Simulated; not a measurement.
Species: Pd3+. Configuration: [Kr] 4d6.75 5p0.25 (fractional occupations, a model configuration).

All-electron calculation, scalar-relativistic Kohn-Sham, exchange-only B88, spin-polarised, spherical densities, point nucleus; open shells are filled with parallel spins first (spin-orbit coupling, left out, can overturn this in heavy ions). Program: a radial shooting solver on a logarithmic mesh with Libxc functionals.

Energy parts (eV):
part                   energy
total             -137195.048
kinetic            142371.224
electron-nucleus  -329811.723
Hartree             54079.649
exchange            -3834.198

Orbitals (lengths in bohr, moments of r in powers of bohr; r(max) is where P^2 peaks):
| orbital | occ. | eigenvalue (eV) | r(max) |
|---|---|---|---|
| 1s up | 1 | -24212.56 | 0.02065 |
| 1s down | 1 | -24212.56 | 0.02065 |
| 2s up | 1 | -3571.558 | 0.1168 |
| 2s down | 1 | -3570.918 | 0.1168 |
| 2p up | 3 | -3206.694 | 0.09338 |
| 2p down | 3 | -3206.205 | 0.09338 |
| 3s up | 1 | -678.1440 | 0.3418 |
| 3s down | 1 | -677.7939 | 0.3418 |
| 3p up | 3 | -558.2989 | 0.3349 |
| 3p down | 3 | -557.9003 | 0.3350 |
| 3d up | 5 | -367.9661 | 0.2821 |
| 3d down | 5 | -367.3624 | 0.2822 |
| 4s up | 1 | -127.5994 | 0.8494 |
| 4s down | 1 | -124.6881 | 0.8471 |
| 4p up | 3 | -92.9531 | 0.9053 |
| 4p down | 3 | -89.9241 | 0.9026 |
| 4d up | 5 | -43.0308 | 1.055 |
| 4d down | 1.75 | -39.9848 | 1.053 |
| 4f up | 0 | -10.2348 | 3.596 |
| 5s up | 0 | -31.3396 | 2.139 |
| 5s down | 0 | -29.3515 | 2.168 |
| 5p up | 0.25 | -23.8022 | 2.480 |
| 5p down | 0 | -22.1520 | 2.532 |

The highest occupied level is 5p up at -23.802 eV. The configuration is held as typed, so some empty levels lie below it. Spin moment in Bohr magnetons: 3.5. The density falls to 0.001 e/bohr^3 at r = 3.34 bohr.

Run on one thread of a shared host, so times are rough (Arm Neoverse V2): 0.21 s of CPU time, 0.21 s wall, 15 iterations on 2501 mesh points.
